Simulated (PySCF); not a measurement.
Members of one series of related molecules.

All values: PBE0/pcSseg-1 (PySCF) at GFN2-xTB geometries, gas phase, one conformer each.

**Question.** Rank by LUMO energy, lowest first.
A. `O=Cc1cpccc1C1CC1`
B. `Clc1cc(C2CC2)ccp1`
C. `COC1=PC=CC(C2CC2)=C1`
D. `Cc1cpccc1C1CC1`
E. `[SiH3]C1=C(C2CC2)C=CP=C1`

**Answer.** A (-2.27 eV), B (-1.66 eV), E (-1.53 eV), D (-1.31 eV), C (-1.14 eV).

**Question.** Rank by HOMO energy, lowest first.
A. `c1(Cl)cc(ccp1)C1CC1`
B. `O(c1cc(C2CC2)ccp1)C`
C. `c1cc(C2CC2)ccp1`
D. `O=Cc1cpccc1C1CC1`
E. `[SiH3]c1cpccc1C1CC1`
F. `Cc1cc(C2CC2)ccp1`

**Answer.** D (-7.27 eV), E (-6.94 eV), A (-6.79 eV), C (-6.64 eV), F (-6.51 eV), B (-6.37 eV).

**Question.** Rank by the highest Hirshfeld charge on any atom, highest value first.
A. `[SiH3]c1cpccc1C1CC1`
B. `Cc1cpccc1C1CC1`
C. `O=Cc1cpccc1C1CC1`
D. `C1C(c2ccpc(c2)OC)C1`

**Answer.** A (+0.307 e), C (+0.120 e), B (+0.071 e), D (+0.056 e).

All values together:

```json
{"SMILES": "c1cc(C2CC2)ccp1", "change": "parent", "formula": "C8H9P", "μ (D)": "2.53", "HOMO (eV)": "-6.64", "LUMO (eV)": "-1.33", "lowest IAO charge (e)": "-0.372 (C)", "highest IAO charge (e)": "+0.347 (P)", "lowest Hirshfeld charge (e)": "-0.107 (C)", "highest Hirshfeld charge (e)": "+0.069 (P)"}
{"SMILES": "[SiH3]c1cpccc1C1CC1", "change": "H replaced by SiH3", "formula": "C8H11PSi", "μ (D)": "2.15", "HOMO (eV)": "-6.94", "LUMO (eV)": "-1.53", "lowest IAO charge (e)": "-0.370 (C)", "highest IAO charge (e)": "+0.596 (Si)", "lowest Hirshfeld charge (e)": "-0.107 (C)", "highest Hirshfeld charge (e)": "+0.307 (Si)"}
{"SMILES": "Cc1cpccc1C1CC1", "change": "H replaced by CH3", "formula": "C9H11P", "μ (D)": "2.57", "HOMO (eV)": "-6.74", "LUMO (eV)": "-1.31", "lowest IAO charge (e)": "-0.421 (C)", "highest IAO charge (e)": "+0.358 (P)", "lowest Hirshfeld charge (e)": "-0.116 (C)", "highest Hirshfeld charge (e)": "+0.071 (P)"}
{"SMILES": "O=Cc1cpccc1C1CC1", "change": "H replaced by CHO", "formula": "C9H9OP", "μ (D)": "4.12", "HOMO (eV)": "-7.27", "LUMO (eV)": "-2.27", "lowest IAO charge (e)": "-0.391 (O)", "highest IAO charge (e)": "+0.380 (P)", "lowest Hirshfeld charge (e)": "-0.217 (O)", "highest Hirshfeld charge (e)": "+0.120 (C)"}
{"SMILES": "COc1cc(C2CC2)ccp1", "change": "H replaced by OCH3", "formula": "C9H11OP", "μ (D)": "1.11", "HOMO (eV)": "-6.37", "LUMO (eV)": "-1.14", "lowest IAO charge (e)": "-0.359 (C)", "highest IAO charge (e)": "+0.240 (P)", "lowest Hirshfeld charge (e)": "-0.106 (C)", "highest Hirshfeld charge (e)": "+0.056 (H)"}
{"SMILES": "Cc1cc(C2CC2)ccp1", "change": "H replaced by CH3", "formula": "C9H11P", "μ (D)": "2.39", "HOMO (eV)": "-6.51", "LUMO (eV)": "-1.22", "lowest IAO charge (e)": "-0.421 (C)", "highest IAO charge (e)": "+0.318 (P)", "lowest Hirshfeld charge (e)": "-0.122 (C)", "highest Hirshfeld charge (e)": "+0.059 (P)"}
{"SMILES": "Clc1cc(C2CC2)ccp1", "change": "H replaced by Cl", "formula": "C8H8ClP", "μ (D)": "3.57", "HOMO (eV)": "-6.79", "LUMO (eV)": "-1.66", "lowest IAO charge (e)": "-0.368 (C)", "highest IAO charge (e)": "+0.364 (P)", "lowest Hirshfeld charge (e)": "-0.102 (C)", "highest Hirshfeld charge (e)": "+0.071 (P)"}
```

Conformers: `[cH:1]1[cH:2][c:3]([CH:4]2[CH2:5][CH2:6]2)[cH:7][cH:8][p:9]1` with C2–C3–C4–C5 -145°; `[SiH3:1][c:2]1[cH:3][p:4][cH:5][cH:6][c:7]1[CH:8]1[CH2:9][CH2:10]1` with C6–C7–C8–C9 -35°; `[CH3:1][c:2]1[cH:3][p:4][cH:5][cH:6][c:7]1[CH:8]1[CH2:9][CH2:10]1` with C6–C7–C8–C9 -32°; `[O:1]=[CH:2][c:3]1[cH:4][p:5][cH:6][cH:7][c:8]1[CH:9]1[CH2:10][CH2:11]1` with O1–C2–C3–C4 -3°, C7–C8–C9–C10 112°; `[CH3:1][O:2][c:3]1[cH:4][c:5]([CH:6]2[CH2:7][CH2:8]2)[cH:9][cH:10][p:11]1` with C1–O2–C3–C4 -179°, C4–C5–C6–C7 -143°; `[CH3:1][c:2]1[cH:3][c:4]([CH:5]2[CH2:6][CH2:7]2)[cH:8][cH:9][p:10]1` with C3–C4–C5–C6 -144°; `[Cl:1][c:2]1[cH:3][c:4]([CH:5]2[CH2:6][CH2:7]2)[cH:8][cH:9][p:10]1` with C3–C4–C5–C6 -35°.

**Question.** Give the shifts from the parent, `c1cc(C2CC2)ccp1`.

**Answer.** 
| SMILES | change in μ (D) | change in HOMO (eV) | change in LUMO (eV) |
| --- | --- | --- | --- |
| [SiH3]c1cpccc1C1CC1 | -0.38 | -0.30 | -0.20 |
| Cc1cpccc1C1CC1 | +0.04 | -0.10 | +0.02 |
| O=Cc1cpccc1C1CC1 | +1.59 | -0.63 | -0.94 |
| COc1cc(C2CC2)ccp1 | -1.42 | +0.27 | +0.19 |
| Cc1cc(C2CC2)ccp1 | -0.14 | +0.13 | +0.11 |
| Clc1cc(C2CC2)ccp1 | +1.04 | -0.15 | -0.33 |

Timing: 7 timed runs behind this (PBE0/pcSseg-1 NMR shielding; inputs of 18 to 22 atoms) took 28 s to 2.8 min of wall time each (median 76 s), on one thread of various Arm Neoverse and Intel Xeon processors (where recorded). Some hosts were shared with other jobs.
